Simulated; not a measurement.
`CC[SiH](F)[AlH2]` + `OC[SiH](F)F` → `F[SiH](F)C[O][AlH2]` + `CC[SiH2]F`  (cleavage of the Al–Si bond)

Program: an electronic-structure code. Geometries: PBE0-D4/def2-TZVP. ΔE: electronic, gas phase. CBS: MP2 limit from def2 TZ/QZ plus the TZ coupled-cluster correction, frozen cores. This one scheme is used for every species. Functionals use def2-TZVPP. B3LYP here is the variant with VWN-RPA as its local correlation; programs differ in this. One conformer a species, not always the lowest.

| species | B3LYP-D4 energy (Eh) |
| --- | --- |
| `CC[SiH](F)[AlH2]` | -712.99855 |
| `OC[SiH](F)F` | -605.22651 |
| `F[SiH](F)C[O][AlH2]` | -848.33046 |
| `CC[SiH2]F` | -469.95522 |

(1) Work out ΔE.

Largest T1 diagnostic among the species: 0.013.

Answers

(1) ΔE = (-848.33046) + (-469.95522) − (-712.99855) − (-605.22651) = -0.06062 Eh = -38.0 kcal/mol. CCSD(T)/CBS gives -37.5 kcal/mol.

From PBE to PBE0 (25 % exact exchange), in def2-TZVPP and without D4, ΔE moves by −1.2 kcal/mol. In def2-TZVPP, CCSD(T) changes the Hartree–Fock value by +3.4 kcal/mol (the triples alone add +0.4 kcal/mol) and MP2 changes it by +0.7 kcal/mol.

Wall times of runs on species here: CCSD(T)/def2-TZVPP single point (4 runs), 7.5 s to 5.3 min each. They ran on 2 to 4 threads of AMD EPYC 7R13 or Arm Neoverse V2, plus one NVIDIA H100 GPU for one of the runs. Shared hosts and GPUs; development build.
